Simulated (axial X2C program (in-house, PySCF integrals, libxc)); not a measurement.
FlCl: properties at the nuclei

Computed with an axial X2C code built on PySCF integrals: two-component X2C with atomic mean-field Coulomb and Gaunt terms, Gaussian nuclei, basis Fl dyall-cv3z, Cl dyall-av3z with contracted cores.

R = 2.685 Å (near the PBE0 minimum at charge 0 of the determinant lowest at the starting distance; the state shown can have its own minimum elsewhere).

Determinant lowest in the PBE0 search, Ω = 1/2 (⟨Sz⟩ = -0.19, ⟨Lz⟩ = 0.69 at PBE0), spin on the atoms Fl -0.29, Cl 0.10:

| level | Eeff magnitude (GV/cm) | Ws magnitude Fl (kHz) | A∥/gI Fl (MHz) | qzz Fl (a.u.) | A∥/gI Cl (MHz) | qzz Cl (a.u.) | μ (D) |
| --- | --- | --- | --- | --- | --- | --- | --- |
| PBE0 | 703 | 3670 | 47000 | -2.39 | 171 | 1.86 | -4.88 |
| HF | 1090 | 5710 | 55000 | -5.28 | 242 | 2.33 | -4.65 |
| TPSSh | 646 | 3370 | 46200 | -1.83 | 177 | 1.79 | -4.89 |
| PBE | 577 | 3000 | 42700 | -1.49 | 168 | 1.72 | -4.67 |
| r2SCAN | 612 | 3190 | 50300 | -1.02 | 178 | 1.73 | -4.96 |

Eeff is the effective electric field on the electron electric dipole moment in this Ω state and Ws the scalar–pseudoscalar constant of the nucleus named (defined with the proton number Z and per Ω); A∥ (defined per Ω) follows by multiplying with gI = μI/(I μN); qzz is the electric field gradient, eQq0 = 234.96 MHz × Q/barn × qzz; μ is positive if the Cl end (last atom) is positive. The operators were transformed with the bare-nucleus X2C matrices; with these basis sets, hyperfine constants and field gradients can be off by tens of per cent, and where levels differ in sign neither size nor sign is settled.

**Question.** With gI(35Cl) = 0.5479, Q(35Cl) = -0.08112 barn (g factors from the IAEA table of nuclear moments by Stone; Q from Pyykkö, Mol. Phys. 2018), turn the PBE0 values of the first state into constants in MHz.

**Answer.** A∥(35Cl) = 171 × 0.5479 = 93.7 MHz; eQq0(35Cl) = 234.96 × (-0.08112) × (1.86) = -35.5 MHz.

Each state is one determinant with collinear spin. Unrestricted Hartree–Fock can overshoot spin polarisation at the nuclei. The search compared states at one distance, so a state with another bond length can lie lower. Further determinants of the search, some of them spin-mixed, are not shown. Where a field gradient or hyperfine factor spreads by more than a factor of two over the levels, a constant derived from it is not to be relied on.

Run time: the run behind this (2 atoms in its input) took 6.6 s (wall time) on one thread of Intel Xeon at 2.3 GHz. The host was shared, so the time is rough.
